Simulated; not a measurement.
Reactions of C3H4O, SMILES `C#CCO`.

Isolated molecules relaxed with PBE0-D4/def2-TZVP; ΔE leaves out vibrations. CCSD(T)/CBS adds triple-zeta CCSD(T) − MP2 to the extrapolated MP2 energy (def2 sets, frozen cores). Small cases extrapolate CCSD(T) itself. DFT in def2-TZVPP. No spin–orbit coupling; open shells (•) take unrestricted orbitals. Spin–orbit coupling would lower the free atoms: a little for C, F, O. One conformer a species, not always the lowest.

| reaction | B2PLYP (eV) | r2SCAN-D4 (eV) | CCSD(T)/CBS(def2) (eV) |
| --- | --- | --- | --- |
| `C#CCO` + `O[SiH2]F` → `OCO[SiH2]F` + `C#C` | 0.32 | 0.32 | 0.30 |
| `C#CCO` → `OC1C=C1` | 0.65 | 0.45 | 0.60 |
| `C#CCO` + `OCF` → `C#CCOCF` + H₂O | -0.09 | -0.11 | -0.16 |
| `C#CCO` → `CC=C=O` | -1.31 | -1.48 | -1.14 |
| `C#CCO` → `C=C1CO1` | 0.10 | -0.16 | 0.15 |
| `C#CCO` + `[OH][AlH2]` → `C#[C][AlH][OH]` + CH₃OH | -0.90 | -0.88 | -0.92 |
| `C#CCO` → 3 C• + 4 H• + O• | 34.37 | 34.65 | 34.57 |
| `C#CCO` + F• → `C#CC[O]`• + H–F | -1.17 | -1.31 | -1.16 |
| `C#CCO` → H• + `C#CC[O]`• | 4.83 | 4.65 | 5.02 |
| `C#CCO` → `C#CO` + `[CH2]` (triplet) | 4.64 | 4.45 | 4.74 |

Largest T1 diagnostic: 0.019, for `C#CC[O]`•.

Extrapolated directly: `C#CCO` → 3 C• + 4 H• + O•; `C#CCO` → `C#CO` + `[CH2]` (triplet).

Wall-clock times of runs on species here (2 to 11 atoms): PBE0-D4/def2-TZVPP single point (17 runs), 0.15 to 7.5 s each; PBE0-D4/def2-TZVP vibrational analysis (15 runs), 0.8 s to 2.2 min each. They ran on 2 to 4 threads of various AMD EPYC, Arm Neoverse and Intel Xeon processors (where recorded). Some hosts were shared, so the times are rough. The program was a development build.
